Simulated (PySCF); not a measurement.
**UHF on At (astatine, neutral)**

Configuration: [Xe] 4f14 5d10 6s2 6p5, 2P determinant. Calculation: PySCF 2.14, in def2-SVP with the def2 core potential (60 electrons) (4s4p2d, 26 functions); a scalar-relativistic core potential.

- Total energy: -261.353380 hartree
- One-electron energy: -454.5042 hartree
- Hartree (Coulomb) energy: 211.4843 hartree
- Exchange energy: -18.3335 hartree
- ⟨S²⟩: 0.7545
- ⟨L²⟩: 2.014
- Sum of ⟨r⟩: 35.62 bohr
- Sum of ⟨r²⟩: 69.70 bohr²
- Traceless quadrupole moment −½Σ⟨3z² − r²⟩ along its main axis: 3.28 e·bohr²
- Time after the integrals: 0.09 s of wall time on 1 thread of Neoverse-V1 (shared host)

```json
{"shell": "5s α", "electrons": "1", "mean orbital energy (hartree)": "-7.81465", "spread (hartree)": "0", "rms radius, mean of both spins (bohr)": "0.851"}
{"shell": "5s β", "electrons": "1", "mean orbital energy (hartree)": "-7.80651", "spread (hartree)": "0", "rms radius, mean of both spins (bohr)": "0.851"}
{"shell": "5p α", "electrons": "3", "mean orbital energy (hartree)": "-5.10380", "spread (hartree)": "0.02471", "rms radius, mean of both spins (bohr)": "0.960"}
{"shell": "5p β", "electrons": "3", "mean orbital energy (hartree)": "-5.09708", "spread (hartree)": "0.00851", "rms radius, mean of both spins (bohr)": "0.960"}
{"shell": "5d α", "electrons": "5", "mean orbital energy (hartree)": "-1.82550", "spread (hartree)": "0.02943", "rms radius, mean of both spins (bohr)": "1.20"}
{"shell": "5d β", "electrons": "5", "mean orbital energy (hartree)": "-1.81809", "spread (hartree)": "0.01741", "rms radius, mean of both spins (bohr)": "1.20"}
{"shell": "6s α", "electrons": "1", "mean orbital energy (hartree)": "-0.97662", "spread (hartree)": "0", "rms radius, mean of both spins (bohr)": "2.14"}
{"shell": "6s β", "electrons": "1", "mean orbital energy (hartree)": "-0.89624", "spread (hartree)": "0", "rms radius, mean of both spins (bohr)": "2.14"}
{"shell": "6p α", "electrons": "3", "mean orbital energy (hartree)": "-0.39277", "spread (hartree)": "0.05233", "rms radius, mean of both spins (bohr)": "2.80"}
{"shell": "6p β", "electrons": "2", "mean orbital energy (hartree)": "-0.35485", "spread (hartree)": "0", "rms radius, mean of both spins (bohr)": "2.80"}
```

Energies and moments cover only the electrons outside the core potential. Spin-orbit coupling, absent here, splits the open shell strongly.
